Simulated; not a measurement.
Compare A (`CC1(C)C=CC=C1`) with its isomer B (`C=C1CCCC1=C`).

Program: an electronic-structure code. Geometries: PBE0-D4/def2-TZVP. ΔE: electronic, gas phase. CCSD(T)/CBS is the MP2 limit (def2-TZVPP, def2-QZVPP) plus CCSD(T) − MP2 in def2-TZVPP, frozen cores. DFT in def2-TZVPP. B3LYP here is the variant with VWN-RPA as its local correlation; programs differ in this.

A:

Z-matrix (Å, degrees):
```
C
C 1 1.532
H 1 1.092 2 110.8
H 1 1.093 2 110.5 3 120.3
H 1 1.093 2 110.5 3 -120.3
C 2 1.532 1 110.2 3 -180.0
C 2 1.504 1 111.2 3 56.3
C 2 1.504 1 111.2 3 -56.3
H 6 1.092 2 110.8 1 -180.0
H 6 1.093 2 110.5 1 59.7
H 6 1.093 2 110.5 1 -59.7
C 7 1.339 2 110.2 1 -118.4
H 7 1.083 2 123.0 1 61.6
C 8 1.339 2 110.2 1 118.4
H 8 1.083 2 123.0 1 -61.6
H 12 1.083 7 126.3 2 -180.0
H 14 1.083 8 126.3 2 180.0
```

B:

```xyz
17

C    -1.918   -0.660    0.889
C    -0.688   -0.380    0.469
C     0.501   -1.303    0.568
C     1.441   -0.811   -0.532
C     1.227    0.703   -0.521
C    -0.239    0.860   -0.204
C    -0.986    1.917   -0.511
H    -2.152   -1.612    1.351
H    -2.733    0.048    0.785
H     0.228   -2.355    0.479
H     0.981   -1.172    1.546
H     2.481   -1.100   -0.371
H     1.125   -1.220   -1.497
H     1.514    1.198   -1.450
H     1.822    1.151    0.285
H    -2.038    1.966   -0.258
H    -0.565    2.770   -1.029
```

Which isomer does CCSD(T)/CBS put lower? Give the gap. (Estimate.)

Computed: A, by 3.2 kcal/mol.

Give E(B) − E(A) in kcal/mol with PBE-D4, B2PLYP, HF/def2-TZVPP, B3LYP-D4, CCSD/def2-TZVPP, r2SCAN-D4, BLYP-D4. (An estimate is asked.)

The calculation gave: PBE-D4 1.5, B2PLYP 2.3, HF/def2-TZVPP 0.2, B3LYP-D4 1.1, CCSD/def2-TZVPP 2.3, r2SCAN-D4 1.8, BLYP-D4 1.0. None reverses the order clearly.

Largest T1 diagnostic: 0.010.

Leaving LDA and LC-ωPBE aside and taking each functional with its dispersion term where it has one, the values, not all of them listed here, spread over 2.1 kcal/mol, from BLYP-D4 to PBE-QIDH. LDA lies +1.0 kcal/mol from PBE without D4. In def2-TZVPP, CCSD(T) changes the Hartree–Fock value by +2.8 kcal/mol (the triples alone add +0.7 kcal/mol) and MP2 changes it by +5.2 kcal/mol.

Wall times of runs on species here (17 atoms): PBE0-D4/def2-TZVPP single point (2 runs), 1.8 to 2.8 s each; LC-wPBE/def2-TZVPP single point (2 runs), 2.4 to 2.7 s each; B3LYP-D4/def2-TZVPP single point (2 runs), 2.6 to 2.8 s each; r2SCAN-D4/def2-TZVPP single point (2 runs), 2.8 to 3.4 s each; MP2/def2-QZVPP single point (2 runs), 5.5 to 7.5 s each; CCSD(T)/def2-TZVPP single point (2 runs), 10 to 12 s each. They ran on one NVIDIA H100 GPU, with 2 threads of AMD EPYC 7R13. The hosts and some GPUs were shared with other jobs. The program was a development build.
